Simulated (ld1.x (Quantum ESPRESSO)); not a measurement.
**How hard is this Ca (Z = 20) TM potential?**

| Quantity | Value |
| --- | --- |
| Element | calcium |
| Generator | ld1.x (Quantum ESPRESSO) 7.5 |
| Type | norm-conserving Troullier–Martins (Kleinman–Bylander form) |
| Functional | PBE |
| Relativity | scalar-relativistic |
| Frozen core | [Ne] |
| Valence charge | 10 |
| Reference configuration | 3s2 3p6 3d0 4s1.75 4p0 (charge +0.25) |
| Partial waves | 3s (bound): rc 1.15 bohr; 3d (bound, empty): rc 1.75 bohr; 3p (bound): rc 1.40 bohr |
| Local potential | the p channel |
| Core correction | none |

Occupied shells without a wave of their own: 4s. They enter only through the test configuration that unscreens the potential.

The pseudo-atom Hamiltonian at the reference potential is diagonalised in spherical Bessel functions j_l(qr) that vanish at 20 bohr, with q² up to the cutoff. All-electron valence levels (Ry): 3s -3.5776, 4s -0.3674, 3d -0.2508, 3p -2.1746, 4p -0.1809.

How do the lowest levels (Ry) of each channel move with the cutoff, and are there ghosts?

```
cutoff (Ry)     s #1     s #2     s #3     d #1     p #1     p #2     p #3    f #1  Σ f·Δε (mRy)
          8  -3.1623  -0.3364  -0.0407  -0.0574  -1.6215  -0.1429   0.0105  0.0579        4207.7
         12  -3.1957  -0.3375  -0.0409  -0.0709  -1.9535  -0.1647   0.0036  0.0579        2146.7
         21  -3.3990  -0.3527  -0.0438  -0.1128  -2.1566  -0.1796  -0.0006  0.0579         495.0
         30  -3.5125  -0.3629  -0.0458  -0.1654  -2.1725  -0.1812  -0.0011  0.0579         155.0
         40  -3.5601  -0.3679  -0.0468  -0.2250  -2.1728  -0.1812  -0.0011  0.0579          49.4
         50  -3.5640  -0.3684  -0.0469  -0.2461  -2.1738  -0.1813  -0.0011  0.0579          34.6
         70  -3.5679  -0.3687  -0.0469  -0.2508  -2.1746  -0.1813  -0.0011  0.0579          21.6
         90  -3.5746  -0.3694  -0.0471  -0.2508  -2.1746  -0.1813  -0.0011  0.0579           6.9
        110  -3.5769  -0.3696  -0.0471  -0.2508  -2.1746  -0.1813  -0.0011  0.0579           1.7
        160  -3.5773  -0.3697  -0.0471  -0.2508  -2.1746  -0.1813  -0.0011  0.0579           0.7
        200  -3.5776  -0.3697  -0.0471  -0.2508  -2.1746  -0.1813  -0.0011  0.0579           0.1
        400  -3.5776  -0.3697  -0.0471  -0.2508  -2.1746  -0.1813  -0.0011  0.0579           0.0
```

Result: no extra level below or beside the all-electron valence levels (s, d, p, f tested); 10 mRy is reached at 90 Ry and 1 mRy at 160 Ry.

The run behind this needed 1.7 s (wall time) on one thread (processor not recorded).
